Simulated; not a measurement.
Total energies of CH₆FNSi, SMILES `CN[SiH2]F`.

```
atom    x (Å)    y (Å)    z (Å)
  C1   0.7532   0.7370  -0.9341
  N2   0.4889   0.1452   0.3612
 Si3  -0.8457  -0.8228   0.7460
  F4  -2.2222  -0.0208   0.9504
  H5   0.4394   1.7850  -0.9967
  H6   1.8166   0.6812  -1.1841
  H7   0.2094   0.1848  -1.7040
  H8   1.0261   0.5487   1.1120
  H9  -0.5657  -1.4946   2.0348
 H10  -1.0999  -1.7438  -0.3854
```

Total charge 0; spin multiplicity 1. All single points use the PBE0-D4/def2-TZVP geometry. It is one conformer, not always the lowest. Basis def2-TZVPP, the Gaussian-basis code of the program.

RPA on PBE orbitals: Hartree–Fock energy of these orbitals -484.32047 Eh, correlation -1.24857 Eh (frozen core).

```
             functional  energy without D4 (Eh)  D4 term (kJ/mol)
            LDA (SPW92)              -483.33554                 –
                    PBE              -485.60584             -16.0
                 revPBE              -485.85071             -53.3
                   BLYP              -485.92615             -35.9
                 r2SCAN              -485.85782              -3.9
                 B97M-V              -485.86262                 –
                   PBE0              -485.64889             -13.4
                  B3LYP              -486.01275             -25.7
                r2SCANh              -485.84716              -4.1
                r2SCAN0              -485.83212              -4.5
HSE06 (plane-wave form)              -485.63263             -12.4
                  BHLYP              -485.89345             -18.5
              CAM-B3LYP              -485.92409             -13.4
                LC-ωPBE              -485.78505                 –
                ωB97X-V              -485.87552                 –
                ωB97M-V              -485.88790                 –
                 B2PLYP              -485.72963                 –
               PBE-QIDH              -485.54442                 –
```

B3LYP takes the VWN-RPA correlation (the form of Gaussian; ORCA's B3LYP/G). HSE06 is the plane-wave form, built on full-range PBE exchange. The double hybrids freeze the cores in their second-order part.

LC-ωPBE has ω = 0.4 bohr⁻¹.

Wall-clock times of runs on this molecule (10 atoms): PBE0-D4/def2-TZVPP single point, 3.2 s; B97M-V/def2-TZVPP single point, 9 s; wB97M-V/def2-TZVPP single point, 13 s; wB97X-V/def2-TZVPP single point, 13 s; PBE0-D4/def2-TZVP relaxation, 42 s; PBE0-D4/def2-TZVP vibrational analysis, 3.2 min. They ran on 2 threads of AMD EPYC 7R13. The hosts were shared with other jobs. The program was a development build.
